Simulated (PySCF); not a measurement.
**Induced dipoles and field energies**

C₇H₁₀S.
Numbering: `[CH2:1]=[CH:2][C@@H:3]1[CH2:4][CH2:5][C:6](=[S:7])[CH2:8]1` (hydrogens: H9, H10 on C1; H11 on C2; H12 on C3; H13, H14 on C4; H15, H16 on C5; H17, H18 on C8)

Structure used (PBE0-D3(BJ)/def2-SVP), in Å, numbered top down from 1:
```
atom  x, y, z in Å
C1     2.714    0.083   -0.921
C2     1.596    0.379   -0.257
C3     0.211    0.031   -0.694
C4    -0.736    1.236   -0.825
C5    -2.127    0.607   -0.834
C6    -2.012   -0.629    0.024
S7    -3.242   -1.537    0.566
C8    -0.549   -0.875    0.289
H9     2.687   -0.457   -1.873
H10    3.698    0.368   -0.539
H11    1.668    0.921    0.696
H12    0.263   -0.480   -1.671
H13   -0.520    1.847   -1.713
H14   -0.620    1.890    0.057
H15   -2.946    1.259   -0.497
H16   -2.399    0.272   -1.852
H17   -0.344   -0.557    1.329
H18   -0.288   -1.941    0.235
```

Level: PBE0/def2-SVPD (PySCF); nuclei fixed, core orbitals frozen in the response. Permanent dipole (2.202, 1.788, -1.082) D (1 au = 2.5417 D). Static polarisability (au):

```
x   136.88  11.84 -12.67
y    11.84  94.47  -9.17
z   -12.67  -9.17  87.38
```

Only the terms in μ and α are kept: μ(F) = μ + αF and ΔE = −μ·F − ½ F·αF.

Task: Apply 0.008 au along ±x, ±y and ±z in turn. Tabulate induced and total dipoles and both energy terms.

Result: 
```
field along  induced x (D)  induced y (D)  induced z (D)  total size (D)  −μ·F (kJ/mol)  −½F·αF (kJ/mol)
         +x          2.783          0.241         -0.258           5.547        -18.196          -11.500
         −x         -2.783         -0.241          0.258           1.847        +18.196          -11.500
         +y          0.241          1.921         -0.186           4.619        -14.775           -7.937
         −y         -0.241         -1.921          0.186           2.160        +14.775           -7.937
         +z         -0.258         -0.186          1.777           2.613         +8.941           -7.341
         −z          0.258          0.186         -1.777           4.257         -8.941           -7.341
```

Task: For the field (-0.0016, -0.0048, 0.0000) au, what is the induced dipole, and what angle does it make with the field?

Result: αF = (-0.701, -1.201, 0.163) D, at 13.6° to the field. The polarisability along this direction, F·αF/F², is 105.82 au, against a mean of 106.24 au.

Task: At what field along the permanent dipole would the induced dipole along it equal the permanent one, in this linear picture?

Result: The polarisability along the dipole is 136.40 au, so F = 1.1944 au / 136.40 au = 0.0088 au = 0.45 V/Å; higher-order terms are ignored.

Task: What field makes μF equal to kT at 400 K?

Result: kT = 1.2667 × 10⁻³ Eh, so F = 0.00106 au = 5.45 MV/cm.

Task: A unit point charge sits 14 Å away. Estimate the induction energy −αe²/2R⁴ with the mean polarisability, treating the molecule as a point.

Result: R = 26.46 bohr, so the energy is −106.2/(2 × 26.46⁴) Eh = -0.285 kJ/mol. The charge–dipole term at its most favourable orientation, −μe/R², is -4.48 kJ/mol.

The structure is a single PBE0-D3(BJ)/def2-SVP conformer in the gas phase; no vibrational or solvent corrections.

Cost: the TDDFT PBE0/def2-SVPD run behind this (18 atoms in its input) took 56 s on one thread (processor not recorded).
